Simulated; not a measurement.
Values are calculated unless marked as measured or tabulated.
All-electron atom: the einsteinium ion Es74+ in [Ar] 3d7.

Code: a radial shooting solver on a logarithmic mesh with Libxc functionals. Model: non-relativistic Kohn-Sham, TPSS, spin-polarised, spherical densities, point nucleus; open shells are filled with parallel spins first (spin-orbit coupling, left out, can overturn this in heavy ions); meta-GGA in the generalised Kohn-Sham scheme; relativity is left out, which matters for an element this heavy.

Energy parts (hartree):
total: -24839.9755
kinetic: 24838.5823
electron-nucleus: -52458.4522
Hartree: 3059.4522
exchange-correlation: -279.5578

Orbitals (lengths in bohr, moments of r in powers of bohr):
[
 {"orbital": "1s up", "occ.": "1", "eigenvalue (hartree)": "-4502.915", "<r^2>": "0.0003111"},
 {"orbital": "1s down", "occ.": "1", "eigenvalue (hartree)": "-4502.916", "<r^2>": "0.0003111"},
 {"orbital": "2s up", "occ.": "1", "eigenvalue (hartree)": "-953.7113", "<r^2>": "0.004704"},
 {"orbital": "2s down", "occ.": "1", "eigenvalue (hartree)": "-952.9432", "<r^2>": "0.004700"},
 {"orbital": "2p up", "occ.": "3", "eigenvalue (hartree)": "-932.1203", "<r^2>": "0.003446"},
 {"orbital": "2p down", "occ.": "3", "eigenvalue (hartree)": "-931.5665", "<r^2>": "0.003442"},
 {"orbital": "3s up", "occ.": "1", "eigenvalue (hartree)": "-374.3702", "<r^2>": "0.02610"},
 {"orbital": "3s down", "occ.": "1", "eigenvalue (hartree)": "-373.6931", "<r^2>": "0.02615"},
 {"orbital": "3p up", "occ.": "3", "eigenvalue (hartree)": "-364.7105", "<r^2>": "0.02354"},
 {"orbital": "3p down", "occ.": "3", "eigenvalue (hartree)": "-363.9354", "<r^2>": "0.02360"},
 {"orbital": "3d up", "occ.": "5", "eigenvalue (hartree)": "-347.9357", "<r^2>": "0.01741"},
 {"orbital": "3d down", "occ.": "2", "eigenvalue (hartree)": "-346.8751", "<r^2>": "0.01746"}
]

The highest occupied level is 3d down at -9439.0 eV. Virial ratio -V/T = 2.00006. Summed over all electrons, <r^2> = 0.3463 bohr^2, which gives a Langevin (diamagnetic) susceptibility term of -0.274 x 10^-6 cm^3/mol. The density falls to 0.001 e/bohr^3 at r = 0.47 bohr. Spin moment in Bohr magnetons: 3. For comparison, the ionisation energy in NIST's Atomic Spectra Database is 9530 eV (theoretical). In exact Kohn-Sham theory the highest level is minus the ionisation energy, but local and semilocal functionals leave it too shallow, through self-interaction and a potential that decays too fast; potentials with the right tail come closer. The electron density at the nucleus is 6.987e+05 e/bohr^3.

Run time: the calculation behind this took 0.09 s on one thread (processor not recorded).
